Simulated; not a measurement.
```yaml
crystal:
  periodic: [false, false, false]
  atoms:
    - {symbol: C, position_ang: [-4.014180, -1.447375, 0.458579]}
    - {symbol: C, position_ang: [-2.885155, -0.423590, 0.465196]}
    - {symbol: C, position_ang: [-2.201964, -0.285713, -0.893238]}
    - {symbol: C, position_ang: [-1.088647, 0.753375, -0.937740]}
    - {symbol: N, position_ang: [0.011718, 0.441203, -0.017202]}
    - {symbol: C, position_ang: [0.306467, 1.072187, 1.174178]}
    - {symbol: C, position_ang: [1.466280, 0.521981, 1.646992]}
    - {symbol: N, position_ang: [1.844418, -0.448670, 0.742329]}
    - {symbol: C, position_ang: [3.078286, -1.220511, 0.819195]}
    - {symbol: C, position_ang: [0.960490, -0.470495, -0.263041]}
    - {symbol: H, position_ang: [-4.796629, -1.173891, -0.267906]}
    - {symbol: H, position_ang: [-4.490404, -1.529740, 1.447455]}
    - {symbol: H, position_ang: [-3.642457, -2.447836, 0.182477]}
    - {symbol: H, position_ang: [-3.276351, 0.564007, 0.774569]}
    - {symbol: H, position_ang: [-2.135668, -0.704998, 1.228061]}
    - {symbol: H, position_ang: [-1.800825, -1.264179, -1.217108]}
    - {symbol: H, position_ang: [-2.942621, 0.000785, -1.660617]}
    - {symbol: H, position_ang: [-0.623286, 0.835104, -1.935657]}
    - {symbol: H, position_ang: [-1.460728, 1.747626, -0.647441]}
    - {symbol: H, position_ang: [-0.313055, 1.874761, 1.565495]}
    - {symbol: H, position_ang: [2.084884, 0.773646, 2.503629]}
    - {symbol: H, position_ang: [3.195362, -1.791354, -0.109911]}
    - {symbol: H, position_ang: [3.034355, -1.907836, 1.676043]}
    - {symbol: H, position_ang: [3.907854, -0.502145, 0.924318]}
    - {symbol: H, position_ang: [1.039523, -1.058942, -1.174002]}
    - {symbol: N, position_ang: [4.122144, 1.724545, 0.617066]}
    - {symbol: C, position_ang: [3.662564, 1.919051, -0.454523]}
    - {symbol: N, position_ang: [3.180393, 2.193688, -1.633057]}
    - {symbol: C, position_ang: [2.297744, 1.446208, -2.220683]}
    - {symbol: N, position_ang: [1.479499, 0.809120, -2.793446]}
basis:
  gaussian: {orbitals: def2-TZVP}
magnetization: {spin_polarized: true, initial_magnetization: 2}
hamiltonian: {xc: pbe0, dispersion: d4}
scf: {omitted_lower_state_checks: [starts]}
output: {orbitals: {seedname: orbitals}}
```

```sh
$ dft run in.yaml --threads 4 --pin off --events-out ev --progress --plain --max-ram 6963MiB
```

Does this run fit into the memory that it is given?

No. It has 555 basis functions, and the program plans for 9 GiB where 7 GiB are given.

The PBE0-D4/def2-TZVP single point behind this (30 atoms in its input) lasted 20 s of wall time on 4 threads of AMD EPYC 7R43. The host was shared, so the time is rough. The program was a development build.
